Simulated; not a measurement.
Series GeHMe2X: B3LYP-D4/6-31G single points on relaxed structures, gas phase. Binding counts from free atoms in the multiplicity of their measured ground term, without zero-point energy. The structures are stationary points that may keep the symmetry of their start.

| species | atoms | state | geometry | HOMO (eV) | LUMO (eV) | gap (eV) | binding per atom (eV) | point group (within 0.1 Å) |
| --- | --- | --- | --- | --- | --- | --- | --- | --- |
| GeHMe2Cl (C2H7ClGe) | 11 | singlet | PBE0-D4/def2-SVP | -7.92 | 0.20 | 8.12 | 3.53 | Cs |
| GeHMe2(NCO) (C3H7GeNO) | 13 | singlet | PBE-D4/def2-SVP | -7.50 | 0.81 | 8.31 | 3.98 | Cs |
| GeHMe2(NHEt) (C4H13GeN) | 19 | singlet | r2SCAN-D4/def2-SVP | -5.66 | 1.54 | 7.20 | 3.75 | – |
| GeHMe2(OiPr) (C5H14GeO) | 21 | singlet | PBE0-D4/def2-SVP | -6.70 | 1.32 | 8.01 | 3.87 | – |

The gap (eV) runs from 7.20 (GeHMe2(NHEt)) to 8.31 (GeHMe2(NCO)).

Timing: 12 of the runs behind this needed 1.8 to 39 s of wall time each (median 9.5 s), on 2 to 4 threads of various AMD EPYC, Arm Neoverse and Intel Xeon processors, plus one NVIDIA H100 GPU for 3 of the runs. Shared hosts and GPUs; development build.
